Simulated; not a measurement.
`O[SiH2][AlH][Cl]` + H–F → `F[SiH2][AlH][Cl]` + H₂O at 600 K and 1 bar (ligand exchange at the Si–O bond).

Calculated with an electronic-structure code (gas phase, PBE0-D4/def2-TZVP geometries, no zero-point term in ΔE). CCSD(T)/CBS adds triple-zeta CCSD(T) − MP2 to the extrapolated MP2 energy (def2 sets, frozen cores). This one scheme is used for every species. Each species was taken in one conformer, which may not be the lowest.

| species | CCSD(T)/CBS energy (Eh) | H − E (kJ/mol) | S (J/(mol·K)) |
| --- | --- | --- | --- |
| `O[SiH2][AlH][Cl]` | -1068.55078 | 162.6 | 452.3 |
| H–F | -100.39570 | 42.3 | 194.0 |
| `F[SiH2][AlH][Cl]` | -1092.58214 | 127.5 | 429.7 |
| H₂O | -76.37941 | 76.8 | 212.8 |

H − E and S are ideal-gas, rigid-rotor, harmonic terms from PBE0-D4/def2-TZVP, for one conformer and one mirror image of each species. 1 Eh = 2625.50 kJ/mol, R = 8.31446 J/(mol·K).

Task: By hand: ΔE, ΔH, ΔS and ΔG.

Result: ΔE = (-1092.58214) + (-76.37941) − (-1068.55078) − (-100.39570) = -0.01507 Eh = -39.6 kJ/mol. Δ(H − E) = 127.5 + 76.8 − 162.6 − 42.3 = -0.6, so ΔH = -40.2 kJ/mol. ΔS = 429.7 + 212.8 − 452.3 − 194.0 = -3.8 J/(mol·K). ΔG = -40.2 − 600 × (-3.8)/1000 = -37.9 kJ/mol.

Task: By hand: the equilibrium constant, and the temperature at which ΔG would vanish if ΔH and ΔS stayed fixed.

Result: log₁₀ K = −ΔG/(RT ln 10) = 3.3. ΔG = 0 at ΔH/ΔS = 10579 K, far beyond where these terms or the molecules hold.

The number of gas molecules stays the same, so ΔS is small and ΔH decides. A doubt of 5 kJ/mol in ΔE shifts log₁₀ K by 0.4 here. Other conformers and mirror images would add mixing entropy, several J/(mol·K) or more a flexible species. Modes under 60 cm⁻¹, often nearly free rotors, make the harmonic entropy too high. These are equilibria of isolated gas molecules and say nothing of rates. Largest T1 diagnostic: 0.011 (customary marks: 0.02 for closed shells, 0.045 for open ones).

Wall-clock times of runs on species here (2 to 8 atoms): PBE0-D4/def2-TZVP relaxation (4 runs), 0.76 to 84 s each; PBE0-D4/def2-TZVP vibrational analysis (4 runs), 0.8 s to 2.4 min each. They ran on 2 threads of Arm Neoverse V1 or Intel Xeon 6975P-C (where recorded). Some hosts were shared, so the times are rough. The program was a development build.
